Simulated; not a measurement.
Reaction: SnO2H3 (SMILES [OH][SnH2][O], doublet) → SnO2H3 (SMILES [OH][SnH][OH], doublet)
Each species at its own B3LYP-D3(BJ)/def2-TZVP minimum, one conformer.

Total energies in hartree. UHF or UKS for unpaired electrons; spin-orbit terms are left out. Cores are frozen in correlated methods (noble-gas shells, and filled d and f shells in the p block). Past Kr the def2 sets carry scalar-relativistic core potentials. Spin-orbit terms, left out, reach several kcal/mol for Br and I, and more for heavier atoms.

```tsv
species	HF/def2-TZVPP	CCSD(T)/def2-TZVPP	HF/def2-QZVPP	CCSD(T)/def2-QZVPP	CCSD(T)/def2-SVP	CCSDT(Q)/def2-SVP
1: SnO2H3 (SMILES [O][SnH2][OH], doublet)	-364.85505	-365.44417	-364.86518	-365.49811	-365.10009	-365.10240
2: SnO2H3 (SMILES [OH][SnH][OH], doublet)	-364.89686	-365.51574	-364.90734	-365.57169	-365.16645	-365.16901
```

**Question.** Work out the isomerisation energy (electronic) in kcal/mol: take Hartree-Fock from def2-QZVPP, extrapolate the CCSD(T) correlation energy as X^-3 (X = 3, 4), and add CCSDT(Q) - CCSD(T) in def2-SVP. 1 hartree = 627.51 kcal/mol.

**Answer.** 
Species 1: correlation (64·(-0.63293) - 27·(-0.58912))/37 = -0.66490; step -0.00231; E1 = -364.86518 + (-0.66490) + (-0.00231) = -365.53239
Species 2: correlation (64·(-0.66435) - 27·(-0.61888))/37 = -0.69753; step -0.00256; E2 = -364.90734 + (-0.69753) + (-0.00256) = -365.60743
-1·E1 +1·E2 = -0.07504 hartree = -47.1 kcal/mol.
